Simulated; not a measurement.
Reactions of `P[SiH2]CCl`.

Isolated molecules relaxed with PBE0-D4/def2-TZVP; ΔE leaves out vibrations. CCSD(T)/CBS adds triple-zeta CCSD(T) − MP2 to the extrapolated MP2 energy (def2 sets, frozen cores). This one scheme is used for every species. DFT in def2-TZVPP. For Ga, Ge outer-core shells are correlated without core-valence functions, which leaves a few kJ/mol of doubt a bond. Scalar relativity is left out up to krypton. Each species was taken in one conformer, which may not be the lowest. Close contacts that the SMILES don't draw, and that count in the energies: Cl···B 2.22 Å in `B[SiH2]CCl`; Ga···S 2.53 Å in `S[PH][GaH2]`.

```json
{"reaction": "`P[SiH2]CCl` + BH₃ → `B[SiH2]CCl` + PH₃", "CCSD(T)/CBS(def2) (kJ/mol)": "?"}
{"reaction": "`P[SiH2]CCl` + `S[PH][GaH2]` → `P[PH][GaH2]` + `S[SiH2]CCl`", "CCSD(T)/CBS(def2) (kJ/mol)": "?"}
{"reaction": "`P[SiH2]CCl` + `O[SiH2][SiH](O)Cl` → `O[SiH2][SiH2]P` + `O[SiH](Cl)CCl`", "CCSD(T)/CBS(def2) (kJ/mol)": "-20"}
{"reaction": "`P[SiH2]CCl` + `[GaH2][CH]1CO1` → `P[SiH2][GaH2]` + `ClCC1CO1`", "CCSD(T)/CBS(def2) (kJ/mol)": "?"}
{"reaction": "`P[SiH2]CCl` + `C#CCOCC` → `CCO[SiH2]P` + `C#CCCCl`", "CCSD(T)/CBS(def2) (kJ/mol)": "-144"}
{"reaction": "`P[SiH2]CCl` + `N[SiH2]F` → `F[SiH2]P` + `N[SiH2]CCl`", "CCSD(T)/CBS(def2) (kJ/mol)": "26"}
{"reaction": "`P[SiH2]CCl` + `CSC=O` → `CSC(=O)CCl` + `[SiH3]P`", "CCSD(T)/CBS(def2) (kJ/mol)": "19"}
{"reaction": "`P[SiH2]CCl` + `[NH2][GeH3]` → `[NH2][GeH2][CH2]Cl` + `[SiH3]P`", "CCSD(T)/CBS(def2) (kJ/mol)": "4"}
{"reaction": "`P[SiH2]CCl` + `CNC(N)=O` → `NC(=O)[SiH2]CCl` + `CNP`", "CCSD(T)/CBS(def2) (kJ/mol)": "80"}
{"reaction": "`P[SiH2]CCl` + `CCCl` → `CC[SiH2]P` + `ClCCl`", "CCSD(T)/CBS(def2) (kJ/mol)": "19"}
```

(1) Fill in the missing values. (An estimate is asked.)

Largest T1 diagnostic: 0.016, for `CSC=O`.

Results:

(1) Computed: `P[SiH2]CCl` + BH₃ → `B[SiH2]CCl` + PH₃: +39.8 kJ/mol; `P[SiH2]CCl` + `S[PH][GaH2]` → `P[PH][GaH2]` + `S[SiH2]CCl`: -24.5 kJ/mol; `P[SiH2]CCl` + `[GaH2][CH]1CO1` → `P[SiH2][GaH2]` + `ClCC1CO1`: -20.9 kJ/mol.

Wall-clock times of runs on species here (4 to 14 atoms): PBE0-D4/def2-TZVPP single point (30 runs), 0.45 to 6 s each on 2 to 4 threads, plus one NVIDIA H100 GPU for one of the runs; PBE0-D4/def2-TZVP vibrational analysis (22 runs), 3.5 s to 3.4 min each on 2 to 4 threads. They ran on various AMD EPYC, Arm Neoverse and Intel Xeon processors (where recorded). Some hosts and some GPUs were shared with other jobs. The program was a development build.
